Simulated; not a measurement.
Results of a calculation; reference values are marked as such.
Question: The californium ion Cf5+ is in [Rn] 5f7. Code: a radial shooting solver on a logarithmic mesh with Libxc functionals. Model: scalar-relativistic Kohn-Sham, BLYP, spin-polarised, spherical densities, finite nucleus; Fermi nuclear charge, rms radius of each element as measured or else 0.836 A^(1/3) + 0.57 fm. Open shells are filled with parallel spins first. One electron is removed from 5f, 6s, 5d, 6p in turn, with full relaxation. Which removal costs least, and what does each cost?

Answer: 5f 77.016 eV; 6p 85.353 eV; 6s 121.51 eV; 5d 199.47 eV. The 5f electron leaves first.

Timing: 5 timed runs behind this took 0.24 to 0.26 s of wall time each (median 0.25 s), on one thread (processor not recorded).
